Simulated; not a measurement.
Ionisation ladder of niobium, from Nb I to Nb XXII. Each ion is in the ground configuration listed by NIST, and IE = E(next ion) - E(this ion). Calculated with a radial shooting solver on a logarithmic mesh with Libxc functionals: scalar-relativistic Kohn-Sham, BLYP, spin-polarised, spherical densities, finite nucleus; open shells are filled with parallel spins first (spin-orbit coupling, left out, can overturn this in heavy ions); Fermi nuclear charge, rms radius 4.324 fm.

\begin{tabular}{lrrrrrr}
species & configuration & E (hartree) & IE, Delta-SCF (eV) & IE, NIST (eV) & kind & error (eV) \\ \hline
Nb I & [Kr] 4d4 5s1 & -3820.17565 & 7.002 & 6.759 & exp. & +0.243 \\
Nb II & [Kr] 4d4 & -3819.91834 & 14.671 & 14.320 & semi-emp. & +0.351 \\
Nb III & [Kr] 4d3 & -3819.37920 & 25.333 & 25.040 & semi-emp. & +0.293 \\
Nb IV & [Kr] 4d2 & -3818.44824 & 37.348 & 37.61 & exp. & -0.263 \\
Nb V & [Kr] 4d1 & -3817.07572 & 50.421 & 50.573 & exp. & -0.152 \\
Nb VI & [Kr] & -3815.22280 & 102.26 & 102.07 & semi-emp. & +0.2 \\
Nb VII & [Ar] 3d10 4s2 4p5 & -3811.46466 & 119.54 & 119.1 & exp. & +0.4 \\
Nb VIII & [Ar] 3d10 4s2 4p4 & -3807.07178 & 137.17 & 136 & theory & +1.2 \\
Nb IX & [Ar] 3d10 4s2 4p3 & -3802.03072 & 160.41 & 159 & semi-emp. & +1.2 \\
Nb X & [Ar] 3d10 4s2 4p2 & -3796.13591 & 179.69 & 180 & theory & -0.3 \\
Nb XI & [Ar] 3d10 4s2 4p1 & -3789.53238 & 199.10 & 200.3 & semi-emp. & -1.2 \\
Nb XII & [Ar] 3d10 4s2 & -3782.21565 & 247.63 & 246.1 & semi-emp. & +1.5 \\
Nb XIII & [Ar] 3d10 4s1 & -3773.11555 & 271.24 & 268.59 & exp. & +2.7 \\
Nb XIV & [Ar] 3d10 & -3763.14755 & 483.69 & 483 & semi-emp. & +1.2 \\
Nb XV & [Ar] 3d9 & -3745.37231 & 533.01 & 530 & theory & +3.0 \\
Nb XVI & [Ar] 3d8 & -3725.78462 & 583.78 & 581 & theory & +2.8 \\
Nb XVII & [Ar] 3d7 & -3704.33117 & 635.92 & 636 & theory & -0.1 \\
Nb XVIII & [Ar] 3d6 & -3680.96161 & 689.33 & 688 & theory & +1.3 \\
Nb XIX & [Ar] 3d5 & -3655.62925 & 760.21 & 758 & theory & +2.2 \\
Nb XX & [Ar] 3d4 & -3627.69193 & 818.16 & 816 & theory & +2.2 \\
Nb XXI & [Ar] 3d3 & -3597.62527 & 877.41 & 877 & theory & +0.4 \\
Nb XXII & [Ar] 3d2 & -3565.38100 & 937.89 & 940 & theory & -2.1 \\
\end{tabular}

Reference values: NIST Atomic Spectra Database (exp. = measured, semi-emp. = semi-empirical, theory = theoretical value adopted there). Errors are taken from the NIST values before rounding. The ionisation energy per charge of the ion left behind rises most, in proportion, at Nb VI ([Kr]), from 10.084 to 17.044 eV. Against the entries that are not theoretical the mean signed error is +0.7 % and the largest +3.6 %. Open shells are spherical and high-spin; term and fine-structure splittings are not resolved.

Run times: 23 timed runs behind this needed 0.12 to 0.21 s of wall time each (median 0.15 s), on one thread (processor not recorded).
